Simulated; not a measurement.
Reaction (formal exchange of groups at a C–O bond): `OCOB[SiH3]` + `O=CO[SiH3]` → `O=CO[SiH2]CO` + `OB[SiH3]`

Computed with an electronic-structure code on PBE0-D4/def2-TZVP structures; ΔE is electronic, products minus reactants. CCSD(T)/CBS is the MP2 limit (def2-TZVPP, def2-QZVPP) plus CCSD(T) − MP2 in def2-TZVPP, frozen cores. Functionals use def2-TZVPP. B3LYP here is the variant with VWN-RPA as its local correlation; programs differ in this. Each species was taken in one conformer, which may not be the lowest.

| level | ΔE (kcal/mol) | difference from CCSD(T)/CBS |
| --- | --- | --- |
| PBE-D4 | -8.1 | 0.5 |
| PBE0-D4 | -8.4 | 0.2 |
| ωB97M-V | -8.3 | 0.3 |
| B3LYP | -8.2 | 0.4 |
| HF/def2-TZVPP | -6.5 | 2.1 |
| MP2/def2-TZVPP | -8.4 | 0.2 |
| SCS-MP2/def2-TZVPP | -7.6 | 1.0 |
| CCSD(T)/def2-TZVPP | -7.5 | 1.1 |
| MP2/def2-QZVPP | -9.1 | -0.5 |
| CCSD/CBS(def2) | -8.9 | -0.3 |
| CCSD(T)/CBS | -8.6 | 0 |

Largest T1 diagnostic among the species: 0.016.

In def2-TZVPP, CCSD(T) changes the Hartree–Fock value by −0.9 kcal/mol (the triples alone add +0.3 kcal/mol) and MP2 changes it by −1.9 kcal/mol.

CCSD(T)/CBS has its own doubt, a few kJ/mol and more with outer-core shells, so smaller differences from it don't rank the levels.

Wall-clock times of runs on species here (8 to 12 atoms): PBE-D4/def2-TZVPP single point (4 runs), 1.8 to 2.8 s each; CCSD(T)/def2-TZVPP single point (4 runs), 23 s to 5.6 min each. They ran on 2 to 4 threads of Arm Neoverse V1 or Arm Neoverse V2. The hosts were shared, so the times are rough. The program was a development build.
